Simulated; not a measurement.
Basis sets compared for (H2Al-mu-OMe)2 (C₂H₁₀Al₂O₂). The state is a singlet with charge 0. Geometry PBE-D4/def2-SVP. The program on 4 threads of AMD EPYC 9R45 on a shared host; times are rough, and most runs start from earlier orbitals.

Cartesian coordinates in Å:
```
Al 1.0227 0.3416 0.9469
H 1.2787 -0.6282 2.1953
H 1.8726 1.6803 0.7230
O -0.7840 0.7315 0.5835
C -1.5040 1.9134 0.9312
Al -1.0210 -0.3403 -0.9472
H -1.2750 0.6311 -2.1947
H -1.8709 -1.6791 -0.7236
O 0.7851 -0.7312 -0.5829
C 1.5021 -1.9146 -0.9316
H -0.8075 2.6879 1.3149
H -2.2590 1.6901 1.7137
H -2.0207 2.3258 0.0389
H 2.1861 -1.7157 -1.7830
H 0.7955 -2.7217 -1.2183
H 2.0994 -2.2707 -0.0661
```

Binding counts from free atoms (Al doublet, H doublet, O triplet, C triplet) in the same basis, without a counterpoise term.

```json
{"level": "HF/STO-3G", "functions": "48", "energy (Eh)": "-706.5336", "HOMO (eV)": "-8.11", "LUMO (eV)": "11.10", "binding per atom (eV)": "3.65", "wall time": "0.1 s"}
{"level": "HF/6-31G", "functions": "82", "energy (Eh)": "-715.1045", "HOMO (eV)": "-10.75", "LUMO (eV)": "2.63", "binding per atom (eV)": "2.55", "wall time": "0.2 s"}
{"level": "PBE-D4/def2-SVP", "functions": "142", "energy (Eh)": "-716.7794", "HOMO (eV)": "-6.29", "LUMO (eV)": "-0.99", "binding per atom (eV)": "3.70", "wall time": "0.55 s"}
{"level": "PBE-D4/def2-TZVP (with forces)", "functions": "258", "energy (Eh)": "-717.2174", "HOMO (eV)": "-6.39", "LUMO (eV)": "-1.24", "binding per atom (eV)": "3.66", "wall time": "1.3 s"}
{"level": "revPBE-D4/def2-TZVP", "functions": "258", "energy (Eh)": "-717.6132", "HOMO (eV)": "-6.36", "LUMO (eV)": "-1.09", "binding per atom (eV)": "3.59", "wall time": "1.1 s"}
{"level": "PBE0-D4/def2-SVP", "functions": "142", "energy (Eh)": "-716.8536", "HOMO (eV)": "-7.62", "LUMO (eV)": "-0.18", "binding per atom (eV)": "3.66", "wall time": "0.75 s"}
{"level": "PBE0-D4/def2-TZVP", "functions": "258", "energy (Eh)": "-717.2842", "HOMO (eV)": "-7.68", "LUMO (eV)": "-0.45", "binding per atom (eV)": "3.62", "wall time": "1.4 s"}
```

**Question.** Estimate the rows for PBE-D4/def2-TZVPD, revPBE-D4/def2-TZVPD, PBE0-D4/def2-TZVPD.

**Answer.** 
| level | functions | energy (Eh) | HOMO (eV) | LUMO (eV) | binding per atom (eV) | wall time |
| --- | --- | --- | --- | --- | --- | --- |
| PBE-D4/def2-TZVPD | 330 | -717.2189 | -6.40 | -1.33 | 3.66 | 1.6 s |
| revPBE-D4/def2-TZVPD | 330 | -717.6147 | -6.38 | -1.21 | 3.59 | 1.5 s |
| PBE0-D4/def2-TZVPD | 330 | -717.2855 | -7.69 | -0.58 | 3.62 | 2.3 s |
